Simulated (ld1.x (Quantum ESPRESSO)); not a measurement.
## Transferability test, PAW potential for Pb (Z = 82)

```json
{"Element": "lead (Pb)", "Generator": "ld1.x (Quantum ESPRESSO) 7.5", "Type": "PAW", "Functional": "PBE", "Relativity": "scalar-relativistic", "Frozen core": "[Kr] 4d10 4f14", "Valence charge": "22", "Reference configuration": "5s2 5p6 5d10 6s1.75 6p2.25", "Partial waves": "5s (bound): rcut 1.45, rcutus 1.60 bohr; 6s (bound): rcut 1.45, rcutus 1.60 bohr; 5p (bound): rcut 1.55, rcutus 1.80 bohr; 6p (bound): rcut 1.55, rcutus 1.80 bohr; 5d (bound): rcut 1.25, rcutus 1.45 bohr; 5d channel at 0.75 Ry: rcut 1.25, rcutus 1.45 bohr", "Local potential": "all-electron potential smoothed inside 1.30 bohr (lloc = -2)", "Core correction": "Bessel-smoothed model core, default radius (core density twice the valence density)", "Augmentation charge": "GAUSS, radius 1.15 bohr"}
```

Energies are relative to the spin-unpolarised reference configuration 5s2 5p6 5d10 6s1.75 6p2.25; without spin polarisation the order of configurations can differ from experiment. Not all tests gave a result: test run stopped at test 6 of 7 (negative rho).

| valence configuration | charge | ΔE all-electron (eV) | error AE − PS (meV) |
| --- | --- | --- | --- |
| 5s2 5p6 5d10 6s2 6p2 | 0 | -2.148 | +1.0 |
| 5s2 5p6 5d10 6s2 6p1 | +1 | 4.428 | -1.7 |
| 5s2 5p6 5d10 6s2 6p0 | +2 | 17.872 | -8.3 |
| 5s2 5p6 5d10 6s1 6p2 | +1 | 13.955 | +1.2 |
| 5s2 5p6 5d9 6s2 6p3 | 0 | 17.177 | +6.2 |

Time and hardware: the calculation behind this took 2.7 s (wall time) on one thread (processor not recorded).
